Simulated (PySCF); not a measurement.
One ligand changed at a time: Co3+ H2O-NH3. Gas-phase values, no solvent. One relaxed conformer stands for each flexible species; it need not be the lowest. Multiplicities are imposed, and those shown are excited spin states: the ground states are low-spin singlets.

The highest occupied spin orbital from two functionals at the same geometries (r2SCAN-D4/def2-SVP), both in PySCF: PBE-D3(BJ)/def2-TZVP and TPSSh-D3(BJ)/def2-TZVP. 

| species | PBE-D3(BJ)/def2-TZVP (eV) |
|---|---|
| 1 of 6 H2O replaced by NH3, multiplicity 5 ([Co(H2O)5(NH3)]3+ (excited quintet)) | -20.60 |
| 4 of 6 H2O replaced by NH3, multiplicity 5 ([Co(H2O)2(NH3)4]3+ (excited quintet)) | -19.45 |
| 5 of 6 H2O replaced by NH3, multiplicity 3 ([Co(H2O)(NH3)5]3+ (excited triplet)) | -18.88 |

Question: What does TPSSh-D3(BJ)/def2-TZVP give for each?

Answer: 
- 1 of 6 H2O replaced by NH3, multiplicity 5 ([Co(H2O)5(NH3)]3+ (excited quintet)): -21.85
- 4 of 6 H2O replaced by NH3, multiplicity 5 ([Co(H2O)2(NH3)4]3+ (excited quintet)): -20.57
- 5 of 6 H2O replaced by NH3, multiplicity 3 ([Co(H2O)(NH3)5]3+ (excited triplet)): -19.97
Over these rows, drawn at random from the members with no instability flagged (it was tested for open shells, ions and some series alone), PBE minus TPSSh-D3(BJ): mean +1.15 eV, from +1.09 eV to +1.25 eV.
